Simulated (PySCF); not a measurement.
Fe(Cp)(CO)2(Me) (C₈H₈FeO₂), SMILES [CH3][Fe+](<-[C-]#[O+])<-[C-]#[O+].c1cc[cH-]c1 (of its parts, which are bonded in the computed structure), neutral, multiplicity 1.

The structure is a stationary point at B3LYP-D3(BJ)/def2-SVP. The spin state was assumed, not searched. The isomer is the one that the SMILES or the coordinates give; other isomers of the formula were not compared.

Calculation: TDA-CAM-B3LYP/def2-SVP (PySCF).

Vertical excitations.  State labels are in the subgroup Cs.

Problem. Estimate the UV-visible absorptions. (An estimate is asked for; the answer gives what the named calculation found.)

Solution. 
| state | symmetry | energy (eV) | λ (nm) | f | main pairs |
|---|---|---|---|---|---|
| S1 | A" | 3.05 | 407 | 0.001 | HOMO−1→LUMO+1 41 %, HOMO→LUMO 22 %, HOMO−2→LUMO 17 %, HOMO−1→LUMO+5 7 % |
| S2 | A' | 3.18 | 390 | 0.004 | HOMO−1→LUMO 67 % |
| S3 | A' | 3.41 | 363 | 0.008 | HOMO−2→LUMO+1 40 %, HOMO→LUMO+1 35 %, HOMO−1→LUMO 6 % |
| S4 | A" | 3.70 | 335 | 0.001 | HOMO−3→LUMO 34 %, HOMO→LUMO 29 %, HOMO−5→LUMO 13 %, HOMO−1→LUMO+1 6 % |
| S5 | A" | 3.85 | 322 | 0.000 | HOMO−1→LUMO+1 28 %, HOMO−2→LUMO 25 %, HOMO−3→LUMO 15 %, HOMO→LUMO 14 % |
| S6 | A' | 4.46 | 278 | 0.004 | HOMO−3→LUMO+1 44 %, HOMO→LUMO+1 15 %, HOMO−5→LUMO+1 9 %, HOMO→LUMO+2 7 % |
| T1 | A' | 2.29 | 542 | 0 | HOMO−1→LUMO 75 % |
| T2 | A" | 2.46 | 503 | 0 | HOMO→LUMO 31 %, HOMO−2→LUMO 28 %, HOMO−1→LUMO+1 20 % |
Triplets are in the Tamm–Dancoff approximation.
